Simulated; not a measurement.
Reactions of C2H6FISi (`C[SiH](I)CF`).

Computed with an electronic-structure code on PBE0-D4/def2-TZVP structures; ΔE is electronic, products minus reactants. CCSD(T)/CBS adds triple-zeta CCSD(T) − MP2 to the extrapolated MP2 energy (def2 sets, frozen cores). This one scheme is used for every species. DFT in def2-TZVPP. Open shells (•) are unrestricted, without spin–orbit coupling. Elements past krypton have def2 core potentials. For I outer-core shells are correlated without core-valence functions, which leaves a few kJ/mol of doubt a bond. One conformer a species, not always the lowest.

| reaction | CCSD(T)/CBS(def2) (kcal/mol) |
| --- | --- |
| `C[SiH](I)CF` + H₂ → `C[SiH](C)I` + H–F | -33.4 |
| `C[SiH](I)CF` + H₂O → `O[SiH](I)CF` + CH₄ | -21.9 |
| `C[SiH](I)CF` + CH₄ → `C[SiH](C)I` + `CF` | -3.4 |
| `C[SiH](I)CF` → `FC[SiH2]I` + `[CH2]` (triplet) | 117.7 |
| `C[SiH](I)CF` + SiH₄ → `C[SiH]([SiH3])CF` + HI | ? |
| `C[SiH](I)CF` + H–F → `C[SiH](F)CF` + HI | -9.1 |
| `C[SiH](I)CF` + H₂S → `C[SiH](S)CF` + HI | 8.4 |
| `C[SiH](I)CF` + H₂O → `C[SiH](O)CF` + HI | ? |
| `C[SiH](I)CF` → `[CH2]F`• + `C[SiH]I`• | 87.8 |
| `C[SiH](I)CF` + H₂O → `C[SiH](O)I` + `CF` | ? |

Task: Fill in the missing values. (An estimate is asked.)

Result: The calculation gave: `C[SiH](I)CF` + SiH₄ → `C[SiH]([SiH3])CF` + HI: +24.4 kcal/mol; `C[SiH](I)CF` + H₂O → `C[SiH](O)CF` + HI: +1.2 kcal/mol; `C[SiH](I)CF` + H₂O → `C[SiH](O)I` + `CF`: -26.4 kcal/mol.

Largest T1 diagnostic: 0.015, for `[CH2]F`•.

Wall times of runs on species here (2 to 14 atoms): PBE0-D4/def2-TZVPP single point (20 runs), 0.05 to 5.5 s each on 2 to 4 threads; PBE0-D4/def2-TZVP relaxation (20 runs), 0.15 s to 1.8 min each on 2 to 4 threads, plus one NVIDIA H100 GPU for one of the runs. They ran on various AMD EPYC, Arm Neoverse and Intel Xeon processors (where recorded). Some hosts and some GPUs were shared with other jobs. The program was a development build.
